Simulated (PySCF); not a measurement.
**Löwdin shares of the frontier orbitals**

Species: trans-Hf(NCMe)2Cl4, C4H6Cl4HfN2 (singlet state).
Cartesian coordinates in Å at the PBE0-D3(BJ)/def2-SVP level; atoms count from 1:
```
atom  x, y, z in Å
Hf1    0.027    0.004    0.004
N2     0.024   -0.014    2.286
C3     0.006   -0.014    3.438
C4    -0.018   -0.014    4.881
H5     0.685   -0.767    5.262
H6    -1.033   -0.252    5.231
H7     0.270    0.980    5.253
N8     0.016    0.008   -2.279
C9     0.000    0.011   -3.430
C10   -0.023    0.011   -4.874
H11   -0.714    0.788   -5.231
H12   -0.361   -0.971   -5.236
H13    0.986    0.215   -5.258
Cl14   2.440    0.017   -0.016
Cl15  -2.388   -0.010   -0.001
Cl16   0.013    2.418    0.033
Cl17   0.040   -2.411   -0.001
```

The calculation used TDDFT CAM-B3LYP/def2-SVPD, vertical, gas phase, core orbitals frozen in the response, def2 core potentials past Kr (PySCF). Spin–orbit coupling is left out.

Kohn–Sham orbitals with the atoms that hold most of them (Löwdin shares over 4%, at most four atoms):

```
orbital  ε (eV)                                   atoms
 HOMO-3   -9.21  Cl17 24%, Cl15 24%, Cl14 24%, Cl16 24%
 HOMO-2   -9.08  Cl15 28%, Cl14 28%, Cl16 19%, Cl17 19%
 HOMO-1   -9.08  Cl16 28%, Cl17 28%, Cl14 20%, Cl15 19%
   HOMO   -8.51  Cl17 25%, Cl14 25%, Cl15 25%, Cl16 25%
   LUMO   -0.96          Hf1 38%, N8 10%, N2 10%, C9 8%
 LUMO+1   -0.96          Hf1 38%, N8 10%, N2 10%, C9 8%
 LUMO+2    0.26          N8 18%, N2 18%, C9 17%, C3 17%
```

Within 0.005 eV of a neighbour in this list lie HOMO-2/HOMO-1 and LUMO/LUMO+1.

Question: How does S1 compare with the orbital gap of 7.55 eV?

Answer: S1 is at 4.49 eV (f = 0.0000), 3.05 eV below the gap, made of HOMO→LUMO/LUMO+1 (≥96%). S1/S2 lie within about 0.01 eV of each other. Without the coupling terms of the response equations the lowest excitation would equal the gap.

For S1 the Löwdin share of hafnium is at most 1% in HOMO and 38% in LUMO.

Next come S2 at 4.49 eV (f 0.0000), HOMO→LUMO/LUMO+1 (≥96%); S3 at 4.94 eV (f 0.0000), HOMO-2/HOMO-1→LUMO/LUMO+1 (≥90%); S4 at 4.96 eV (f 0.0000), HOMO-2/HOMO-1→LUMO/LUMO+1 (≥91%); S5 at 5.03 eV (f 0.0000), HOMO-2/HOMO-1→LUMO/LUMO+1 (≥89%).

Orbitals of the list HOMO-3 to LUMO+2 that lie within 0.01 eV of each other are written together with a slash and their weights summed (≥ marks a lower bound); for degenerate orbitals outside that list single weights are arbitrary.

On one thread, Intel Xeon at 2.50 GHz (x86_64), on a shared host, this took 7.9 min (grids of density and orbitals included) and 1.9 GiB of memory at its peak.
